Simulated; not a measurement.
Reactions of F$_{3}$GeHO, SMILES `[OH][Ge]([F])([F])[F]`.

Computed with an electronic-structure code on PBE0-D4/def2-TZVP structures; ΔE is electronic, products minus reactants. CCSD(T)/CBS adds triple-zeta CCSD(T) − MP2 to the extrapolated MP2 energy (def2 sets, frozen cores). This one scheme is used for every species. No spin–orbit coupling; open shells (•) take unrestricted orbitals. For Ge outer-core shells are correlated without core-valence functions, which leaves a few kJ/mol of doubt a bond. Scalar relativity is left out up to krypton. One conformer a species, not always the lowest.

Order these by ΔE at CCSD(T)/CBS, lowest first. (An estimate is asked.)
A. `[OH][Ge]([F])([F])[F]` + CH₃OH → `C[O][Ge]([F])([F])[F]` + H₂O
B. `[OH][Ge]([F])([F])[F]` + `[SiH3]`• → `[O][Ge]([F])([F])[F]`• + SiH₄
C. `[OH][Ge]([F])([F])[F]` + `[OH]`• → `[O][Ge]([F])([F])[F]`• + H₂O

A (-4.7 kJ/mol), C (+24.7 kJ/mol), B (+147.3 kJ/mol).

Largest T1 diagnostic: 0.015, for `[SiH3]`•.

Wall-clock times of runs on species here: PBE0-D4/def2-TZVP vibrational analysis (7 runs), 0.8 to 99 s each. They ran on 2 to 4 threads of AMD EPYC 7R13 or Arm Neoverse V1 (where recorded). Some shared hosts; development build.
